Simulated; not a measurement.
Correlation energies from several functionals, in hartree. Species: Xe50+ [He] 2s2; B4+ 1s1; C2+ [He] 2s2; K+ [Ar]; Re2+ [Xe] 4f14 5d5. All-electron calculation, non-relativistic Kohn-Sham, exchange-only PBE, spin-polarised, spherical densities, point nucleus. Program: a radial shooting solver on a logarithmic mesh with Libxc functionals. Every spin shell is full or empty, so the densities are truly spherical. Functionals are evaluated on that one density, not self-consistently.

[
 {"functional": "PW92", "Xe50+": "-0.53158", "B4+": "-0.040544", "C2+": "-0.27378", "K+": "-1.4699", "Re2+": "-7.5855"},
 {"functional": "VWN5", "Xe50+": "-0.53314", "B4+": "-0.040474", "C2+": "-0.27493", "K+": "-1.4766", "Re2+": "-7.6178"},
 {"functional": "PZ", "Xe50+": "-0.53361", "B4+": "-0.040750", "C2+": "-0.27352", "K+": "-1.4674", "Re2+": "-7.5851"},
 {"functional": "Chachiyo", "Xe50+": "-0.52875", "B4+": "-0.040119", "C2+": "-0.26794", "K+": "-1.4439", "Re2+": "-7.4977"},
 {"functional": "PBEsol", "Xe50+": "-0.14307", "B4+": "-0.0086847", "C2+": "-0.11769", "K+": "-0.83849", "Re2+": "-4.9661"},
 {"functional": "P86", "Xe50+": "-0.38342", "B4+": "0.0041629", "C2+": "-0.10742", "K+": "-0.82144", "Re2+": "-4.9761"},
 {"functional": "AM05", "Xe50+": "-0.46656", "B4+": "-0.035387", "C2+": "-0.24006", "K+": "-1.3368", "Re2+": "-7.1440"},
 {"functional": "OP (B88)", "Xe50+": "-0.17264", "B4+": "0", "C2+": "-0.12143", "K+": "-0.74808", "Re2+": "-3.8523"},
 {"functional": "SCAN", "Xe50+": "-0.12260", "B4+": "0", "C2+": "-0.096135", "K+": "-0.70890", "Re2+": "-4.4734"},
 {"functional": "B95", "Xe50+": "-0.23179", "B4+": "0", "C2+": "-0.11621", "K+": "-0.84844", "Re2+": "-5.4918"}
]

Run times: 5 timed runs behind this took 0.06 to 0.3 s of wall time each (median 0.08 s), on one thread (processor not recorded).
